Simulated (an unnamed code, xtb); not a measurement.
One start relaxed at several levels (xtb for GFN2-xTB, else the unnamed code in def2-TZVP; the unnamed code runs restricted): C2H10Ge2 (intended: SMILES [CH3][GeH2][CH2][GeH3]), torsions set: C1-Ge2-C3-Ge4 = 180 deg, H5-C1-Ge2-C3 = 120 deg, Ge2-C3-Ge4-H12 = -60 deg.

```xyz
14

C      1.1639     0.1428     2.1962
Ge    -0.2873     0.1700     0.9019
C      0.4079    -0.1820    -0.8802
Ge    -1.0483    -0.1533    -2.1690
H      1.2292     1.1280     2.7013
H      2.1194    -0.0703     1.6745
H      0.9698    -0.6463     2.9511
H     -0.9787     1.5569     0.9251
H     -1.3170    -0.9278     1.2708
H      0.8908    -1.1805    -0.8950
H      1.1544     0.5940    -1.1467
H     -2.0893    -1.2408    -1.8010
H     -0.4860    -0.4297    -3.5866
H     -1.7289     1.2388    -2.1425
```
Charge 0, spin multiplicity 1.

Bonds are judged by distance (1.2 times the sum of covalent radii, 1.32 for bridging hydrogen, 1.5 where pieces are held stiffly; atoms across a flat four-ring of two O, N, S or halogen bridges, and doubly bridged s-block atoms, are not joined).

```json
[
 {"level": "GFN2-xTB", "first stationary point": "minimum", "lowering from it (kcal/mol)": "0.0", "final structure": "same bonds", "point group": "Cs", "C–Ge bonds (Å)": "1.962 to 1.974", "C–H bonds (Å)": "1.086 to 1.091", "Ge–H bonds (Å)": "1.494 to 1.505", "lowest mode (cm⁻¹)": "39", "rough cost (core-s, shared machine)": "-"},
 {"level": "PBE", "first stationary point": "minimum", "lowering from it (kcal/mol)": "0.0", "final structure": "same bonds", "point group": "Cs", "C–Ge bonds (Å)": "1.970 to 1.975", "C–H bonds (Å)": "1.098 to 1.100", "Ge–H bonds (Å)": "1.549 to 1.554", "lowest mode (cm⁻¹)": "35", "rough cost (core-s, shared machine)": "500"},
 {"level": "PBE0", "first stationary point": "minimum", "lowering from it (kcal/mol)": "0.0", "final structure": "same bonds", "point group": "Cs", "C–Ge bonds (Å)": "(withheld)", "C–H bonds (Å)": "(withheld)", "Ge–H bonds (Å)": "(withheld)", "lowest mode (cm⁻¹)": "35", "rough cost (core-s, shared machine)": "1000"}
]
```

Question: Estimate the withheld PBE0 entries.

Answer: 
- PBE0, C–Ge bonds (Å): 1.955 to 1.959
- PBE0, C–H bonds (Å): 1.091 to 1.093
- PBE0, Ge–H bonds (Å): 1.539 to 1.544

GFN2-xTB: Another start of this set ends 0.70 kcal/mol lower at this level (same bonds; that end against this one: another conformation, C–Ge–C–Ge torsions 57° against 179°; C1).
